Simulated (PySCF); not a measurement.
Species: Cu(CNMe)Me, C3H6CuN (singlet state).
Bonds: Cu1–C2, Cu1–C8, C2–N3, N3–C4. Hydrogens: H5, H6, H7 on C4; H9, H10, H11 on C8.

The closed-shell ground state was solved at several levels (PySCF, density fitting, gas phase, non-relativistic). Geometry: PBE0-D3(BJ)/def2-SVP; no solvent, vibrations or thermal averaging.

```json
{"level": "wB97X-D/def2-SVPD", "basis functions": "162", "HOMO (eV)": "-7.47", "LUMO (eV)": "0.81", "gap (eV)": "8.28", "dipole (D)": "8.41"}
{"level": "PBE0/pcSseg-1 (pcSseg-2 on Cu)", "basis functions": "171", "HOMO (eV)": "-5.64", "LUMO (eV)": "-0.69", "gap (eV)": "4.95", "dipole (D)": "8.15"}
{"level": "PBE/pcSseg-1 (pcSseg-2 on Cu)", "basis functions": "171", "HOMO (eV)": "-4.65", "LUMO (eV)": "-1.61", "gap (eV)": "3.04", "dipole (D)": "7.49"}
{"level": "PBE/pcJ-1 (pcSseg-1 on Cu)", "basis functions": "213", "HOMO (eV)": "-4.59", "LUMO (eV)": "-1.57", "gap (eV)": "3.02", "dipole (D)": "7.46"}
```

(1) Estimate the row for B3LYP/pcSseg-1 (pcSseg-2 on Cu), a basis of 171 functions; the other rows only guide the guess.

(2) Over all these levels, which gives the widest orbital gap and which the narrowest?

(3) In the pcSseg-1 (pcSseg-2 on Cu) basis, how does the gap go with the fixed share of exact exchange?

(4) How far do the dipole and the HOMO energy spread over the levels?

## Answers

(1) HOMO -5.47 eV, LUMO -0.92 eV, gap 4.55 eV, dipole 8.03 D.

(2) wB97X-D/def2-SVPD (range-separated hybrid) has the widest, 8.28 eV, and PBE/pcJ-1 (pcSseg-1 on Cu) (GGA) the narrowest, 3.02 eV. Functional and basis both differ between the two, so the spread mixes both effects.

(3) PBE (0 %) 3.04 eV; B3LYP (20 %) 4.55 eV; PBE0 (25 %) 4.95 eV. Each rise in the share widens the gap here.

(4) The dipole runs from 7.46 to 8.41 D (mean 7.91 D) and the HOMO from -7.47 to -4.59 eV.

Wall-clock times with 11 atoms in the input: B3LYP/pcSseg-1 Cu:pcSseg-2 NMR shielding, 19 s; PBE0/pcSseg-1 Cu:pcSseg-2 NMR shielding, 26 s; PBE/pcSseg-1 Cu:pcSseg-2 NMR shielding, 27 s; PBE/pcJ-1 Cu:pcSseg-1 indirect spin-spin coupling, 32 s; TDDFT wB97X-D/def2-SVPD, 36 s. They ran on one thread of Arm Neoverse V2. The times give a sense of scale, and aren't a controlled comparison. The hosts were shared, so the times are rough.
